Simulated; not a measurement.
Species: Zn V. Configuration: [Ne] 3s2 3p5.5 3d8 4p0.5 (fractional occupations, a model configuration). Calculated with a radial shooting solver on a logarithmic mesh with Libxc functionals: scalar-relativistic Kohn-Sham, r2SCAN, spin-polarised, spherical densities, finite nucleus; open shells are filled with parallel spins first; meta-GGA in the generalised Kohn-Sham scheme; Fermi nuclear charge, rms radius 3.9283 fm.

X-ray form factor f0, the Fourier transform of the density (f0(0) = 26):

| sin(theta)/lambda (1/angstrom) | f0 (electrons) |
|---|---|
| 0.05 | 25.771 |
| 0.1 | 25.119 |
| 0.15 | 24.126 |
| 0.2 | 22.897 |
| 0.25 | 21.523 |
| 0.3 | 20.080 |
| 0.4 | 17.194 |
| 0.5 | 14.548 |
| 0.6 | 12.313 |
| 0.8 | 9.193 |
| 1 | 7.456 |
| 1.25 | 6.270 |
| 1.5 | 5.461 |
| 2 | 4.052 |

Timing: the calculation behind this took 0.14 s of wall time on one thread (processor not recorded).
